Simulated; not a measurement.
`CB(C)[SiH3]` + H₂O → `CB(C)O` + SiH₄ at 400 K and 1 bar (formal hydrolysis of a B–Si bond).

Program: an electronic-structure code. Geometries: PBE0-D4/def2-TZVP. ΔE: electronic, gas phase. CBS: MP2 limit from def2 TZ/QZ plus the TZ coupled-cluster correction, frozen cores. This one scheme is used for every species. One conformer a species, not always the lowest.

| species | CCSD(T)/CBS energy (Eh) | H − E (kJ/mol) | S (J/(mol·K)) |
| --- | --- | --- | --- |
| `CB(C)[SiH3]` | -395.38582 | 300.2 | 394.9 |
| H₂O | -76.37941 | 69.8 | 198.6 |
| `CB(C)O` | -180.36349 | 271.1 | 347.3 |
| SiH₄ | -291.46306 | 96.9 | 218.6 |

H − E and S are ideal-gas, rigid-rotor, harmonic terms from PBE0-D4/def2-TZVP, for one conformer and one mirror image of each species. 1 Eh = 2625.50 kJ/mol, R = 8.31446 J/(mol·K).

Problem. By hand: ΔE, ΔH, ΔS and ΔG.

Solution. ΔE = (-180.36349) + (-291.46306) − (-395.38582) − (-76.37941) = -0.06132 Eh = -161.0 kJ/mol. Δ(H − E) = 271.1 + 96.9 − 300.2 − 69.8 = -2.0, so ΔH = -163.0 kJ/mol. ΔS = 347.3 + 218.6 − 394.9 − 198.6 = -27.6 J/(mol·K). ΔG = -163.0 − 400 × (-27.6)/1000 = -152.0 kJ/mol.

Problem. By hand: the equilibrium constant, and the temperature at which ΔG would vanish if ΔH and ΔS stayed fixed.

Solution. log₁₀ K = −ΔG/(RT ln 10) = 19.8. ΔG = 0 at ΔH/ΔS = 5906 K, far beyond where these terms or the molecules hold.

ΔH outweighs TΔS. A doubt of 5 kJ/mol in ΔE shifts log₁₀ K by 0.7 here. Other conformers and mirror images would add mixing entropy, several J/(mol·K) or more a flexible species. Modes under 60 cm⁻¹, often nearly free rotors, make the harmonic entropy too high. These are equilibria of isolated gas molecules and say nothing of rates. Largest T1 diagnostic: 0.011 (customary marks: 0.02 for closed shells, 0.045 for open ones).

Wall-clock times of runs on species here (3 to 13 atoms): PBE0-D4/def2-TZVP relaxation (4 runs), 0.8 to 44 s each; PBE0-D4/def2-TZVP vibrational analysis (4 runs), 0.8 s to 3.3 min each. They ran on 2 to 4 threads of Arm Neoverse V2 (where recorded). Some hosts were shared, so the times are rough. The program was a development build.
